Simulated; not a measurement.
`C#C[SiH2][AlH2]` + `CS[SiH3]` → `[AlH2][SiH2]CS[SiH3]` + `C#C`  (formal exchange of groups at the Si–C bond)

Computed with an electronic-structure code on PBE0-D4/def2-TZVP structures; ΔE is electronic, products minus reactants. CBS: MP2 limit from def2 TZ/QZ plus the TZ coupled-cluster correction, frozen cores. This one scheme is used for every species. DFT in def2-TZVPP. B3LYP here is the variant with VWN-RPA as its local correlation; programs differ in this. One conformer a species, not always the lowest. Close contacts that the SMILES don't draw, and that count in the energies: S···Al 2.52 Å in `[AlH2][SiH2]CS[SiH3]`.

| level | ΔE (kcal/mol) | difference from CCSD(T)/CBS |
| --- | --- | --- |
| PBE-D4 | -0.7 | -1.0 |
| r2SCAN-D4 | 0.7 | 0.4 |
| PBE0-D4 | -0.6 | -0.9 |
| B3LYP-D4 | 1.9 | 1.6 |
| ωB97X-V | 0.9 | 0.6 |
| ωB97M-V | -0.2 | -0.5 |
| B2PLYP | 3.9 | 3.6 |
| PBE | 1.8 | 1.5 |
| r2SCAN | 1.4 | 1.1 |
| PBE0 | 1.6 | 1.3 |
| B3LYP | 6.1 | 5.8 |
| HF/def2-TZVPP | 9.4 | 9.1 |
| MP2/def2-TZVPP | 0.3 | 0.0 |
| SCS-MP2/def2-TZVPP | 2.3 | 2.0 |
| CCSD/def2-TZVPP | 2.2 | 1.9 |
| CCSD(T)/def2-TZVPP | 0.8 | 0.5 |
| HF/def2-QZVPP | 9.6 | 9.3 |
| MP2/def2-QZVPP | 0.1 | -0.2 |
| SCS-MP2/def2-QZVPP | 2.2 | 1.9 |
| HF/CBS(def2) | 9.6 | 9.3 |
| MP2/CBS(def2) | -0.1 | -0.4 |
| CCSD/CBS(def2) | 1.7 | 1.4 |
| CCSD(T)/CBS | 0.3 | 0 |

Largest T1 diagnostic among the species: 0.013.

The D4 term adds −4.1 kcal/mol with B3LYP and −2.3 kcal/mol with PBE0; it sums over pairs of atoms, weighted by their polarisabilities, and B3LYP, whose exchange is more repulsive, gets the larger term. In def2-TZVPP, CCSD(T) changes the Hartree–Fock value by −8.6 kcal/mol (the triples alone add −1.4 kcal/mol) and MP2 changes it by −9.1 kcal/mol.

CCSD(T)/CBS has its own doubt, a few kJ/mol and more with outer-core shells, so smaller differences from it don't rank the levels.

Wall-clock times of runs on species here (4 to 14 atoms): PBE-D4/def2-TZVPP single point (4 runs), 0.4 to 5.5 s each; B97M-V/def2-TZVPP single point (3 runs), 0.85 to 23 s each; r2SCAN-D4/def2-TZVPP single point (4 runs), 0.65 to 11 s each; wB97M-V/def2-TZVPP single point (4 runs), 1.1 to 26 s each; PBE0-D4/def2-TZVP vibrational analysis (3 runs), 6 s to 4.1 min each; CCSD(T)/def2-TZVPP single point (4 runs), 1.1 s to 20 min each. They ran on 2 to 4 threads of various Arm Neoverse processors (where recorded). Some hosts were shared with other jobs. The program was a development build.
